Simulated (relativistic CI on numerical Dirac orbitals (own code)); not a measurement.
# At XVI: sensitivity of the levels to the model

Base calculation: Dirac-Coulomb-Breit CI, KLI orbitals optimised for each configuration, model QED, unscaled Slater integrals.

Configuration list (outside the closed core [Kr] 4d10): 4f¹⁴5s²5p⁶5d², 4f¹⁴5s²5p⁶5d5f, 4f¹⁴5s²5p⁵5d³, 4f¹⁴5s²5p⁶5d6s, 4f¹⁴5s²5p⁶5f², 4f¹⁴5s²5p⁶5d6p, 4f¹⁴5s²5p⁶5d5g, 4f¹⁴5s²5p⁶6s², 4f¹⁴5s5p⁶5d³, 4f¹⁴5s²5p⁵5d²5f, 4f¹⁴5s²5p⁶5f6s, 4f¹⁴5s²5p⁶6s6p, 4f¹⁴5s²5p⁶5d6d, 4f¹⁴5s²5p⁶5f6p, 4f¹⁴5s²5p⁶6p², 4f¹⁴5s²5p⁶5g², 4f¹⁴5s²5p⁵5d²5g, 4f¹⁴5s5p⁶5d²5f, 4f¹⁴5s²5p⁵5d²6s, 4f¹⁴5s²5p⁶5d7s, 4f¹⁴5s²5p⁶5g6s, 4f¹⁴5s²5p⁶5d6f, 4f¹⁴5s²5p⁶5d7p, 4f¹⁴5s²5p⁶5f5g, 4f¹⁴5s²5p⁵5d²6p, 4f¹⁴5s²5p⁶5g6p, 4f¹³5s²5p⁶5d³, 4f¹⁴5s²5p⁶5d7d, 4f¹⁴5p⁶5d⁴, 4f¹⁴5p⁵5d⁵. Double excitations out of closed p, d and f shells are left out; levels of such configurations are missing from the list, as are those of other unlisted configurations, and high levels can miss mixing partners. Some configurations lack a partner that the ground configuration has and come out too high, among them 4f¹⁴5s²5p⁵5d²5f, 4f¹⁴5s²5p⁵5d²5g, 4f¹⁴5s5p⁶5d²5f, 4f¹⁴5s²5p⁵5d²6s, 4f¹⁴5s²5p⁵5d²6p.

The lowest level and the first level of each name with at least 55 % of one term (blank where a level has no safe partner in the second run):

| Level | Base (cm⁻¹) | Shift (cm⁻¹) |
| --- | --- | --- |
| 4f¹⁴5s²5p⁶5d² ³F2 | 0 | 0 |
| 4f¹⁴5s²5p⁶5d² ³P0 | 30170 | +1057 |
| 4f¹⁴5s²5p⁶5d² ³F3 | 39490 | -157 |
| 4f¹⁴5s²5p⁶5d² ³P1 | 59303 | +1161 |
| 4f¹⁴5s²5p⁶5d² ¹S0 | 143270 | -1135 |
| 4f¹⁴5s²5p⁶5d6s ³D1 | 588841 | -6023 |
| 4f¹⁴5s²5p⁶5d6s ³D2 | 592256 | -5694 |
| 4f¹⁴5s²5p⁵5d³ ⁵D°0 | 618980 | -13311 |
| 4f¹⁴5s²5p⁶5d6s ³D3 | 633831 | -6122 |
| 4f¹⁴5s²5p⁶5d6s ¹D2 | 640711 | -5317 |
| 4f¹⁴5s²5p⁵5d³ ³P°0 | 666497 | -11846 |
| 4f¹⁴5s²5p⁵5d³ ³P°1 | 707776 | -11270 |
| 4f¹⁴5s²5p⁵5d³ ³I°7 | 710883 | -9605 |

At this charge transitions that keep the count of f electrons are usually good to a few per cent. Terms inside the open d or f shell come out 10 to 20 % too wide with unscaled integrals. Levels and lines within the n = 5 or 6 shells can be off by up to 10 % or somewhat more, and those that change n by about 2 %, since core polarisation is missing. Levels that differ in their count of f electrons can be misplaced by several ten thousand cm⁻¹, since the correlation energy of f electrons is missing or only estimated; rates across such gaps can be off by orders of magnitude.

(1) One thing was changed in a second run, which moved the levels as shown. Which?
A. Breit term removed
B. configuration mixing switched off
C. QED terms removed
D. valence Slater integrals scaled by 0.9

Answers

(1) B. Configuration mixing switched off. Without mixing, levels that were pushed by configurations of the same parity and J return to their single-configuration places.

LS names give the leading component of a level, which can be under half, so a name can repeat, a term be missing and a line seem to break the LS rules.

Timing: of two timed runs behind this, the shorter took 5.9 s of wall time and the longer 6 s, on one thread of Intel Xeon Platinum 8488C (Sapphire Rapids). The hosts were shared with other jobs.
